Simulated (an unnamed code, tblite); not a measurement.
Spin states of Ge3C4, each relaxed with PBE0-D4/def2-SVP in the unnamed code. Electronic energies in the gas phase.

The xTB rows come from tblite. Correlated methods freeze 31 core orbitals; core or outer-core shells of Ge are correlated, in sets that lack core-valence functions. The structure comes from a short search, and lower isomers may exist.

Singlet geometry (C2v within 0.1 Å):

| atom | x (Å) | y (Å) | z (Å) |
| --- | --- | --- | --- |
| Ge1 | -1.7907 | 1.0916 | -0.5657 |
| Ge2 | 1.8772 | -1.0607 | 0.2620 |
| Ge3 | -0.4021 | -0.1428 | 1.4077 |
| C4 | 0.1490 | 1.4834 | -0.1084 |
| C5 | 1.2187 | 0.8565 | 0.1337 |
| C6 | 0.0084 | -1.4281 | -0.4438 |
| C7 | -1.0605 | -0.7998 | -0.6855 |

Triplet geometry (C2v within 0.1 Å):

```tsv
atom	x (Å)	y (Å)	z (Å)
Ge1	0.3349	1.8215	-1.2909
Ge2	-0.3610	-1.5531	1.5981
Ge3	0.0987	-1.0008	-1.1453
C4	-1.0803	0.7728	-0.3974
C5	-1.2872	-0.2301	0.4611
C6	1.0442	-0.4066	0.8164
C7	1.2509	0.5962	-0.0420
```

Quintet geometry (C2 within 0.1 Å):

```xyz
7

Ge    0.004   -0.066    2.320
Ge    1.217   -0.126   -1.721
Ge   -2.173    0.292    0.753
C    -1.328   -0.698   -0.637
C    -0.459   -0.916   -1.527
C     1.649    0.791   -0.159
C     1.091    0.724    0.972
```

⟨S²⟩: triplet 2.01 at PBE0-D4/def2-TZVP (pure 2.00), quintet 6.05 at PBE0-D4/def2-TZVP (pure 6.00).

Run but left out: HF/STO-3G (singlet: restricted singlet, unstable in another Hartree–Fock run and untested here); HF/def2-TZVP (singlet: restricted singlet, unstable towards broken spin symmetry); MP2/def2-TZVP (quintet: ⟨S²⟩ 6.73, where a pure state has 6.00).

Only these spin states were relaxed. The quintet has other bonds than the singlet, so the gap mixes isomer and spin.

```csv
level,triplet − singlet (kJ/mol),quintet − singlet (kJ/mol),lowest of these,remarks
GFN1-xTB,246.8,245.3,singlet,–
GFN2-xTB,212.3,345.1,singlet,–
LDA (SPW92)/def2-TZVP,190.8,349.7,singlet,–
PBE-D4/def2-TZVP,178.6,304.8,singlet,–
r2SCAN-D4/def2-TZVP,168.8,284.1,singlet,–
PBE0-D4/def2-TZVP,184.1,318.3,singlet,–
B2PLYP/def2-TZVP,192.4,335.7,singlet,spin-contaminated (⟨S²⟩ 6.13) (quintet)
```

Change of the quintet − singlet gap on mixing in exact exchange, in kJ/mol: PBE to PBE0 (25 % exact exchange) 13.5.

The xTB methods have no spin-polarisation term.

Time and hardware: timed runs behind this (inputs of 7 atoms), on Arm Neoverse V2. Of these: PBE-D4/def2-TZVP single point in the unnamed code (3 runs), 4.8 to 8 s each on 4 threads; PBE0-D4/def2-TZVP single point in the unnamed code (3 runs), 11 to 29 s each on 4 threads; r2SCAN-D4/def2-TZVP single point in the unnamed code (3 runs), 9.5 to 21 s each on 4 threads; PBE0-D4/def2-SVP relaxation in the unnamed code (3 runs), 25 s to 3 min each on 4 threads. The times give a sense of scale, and aren't a controlled comparison. The hosts were shared, and the unnamed code was a development build.
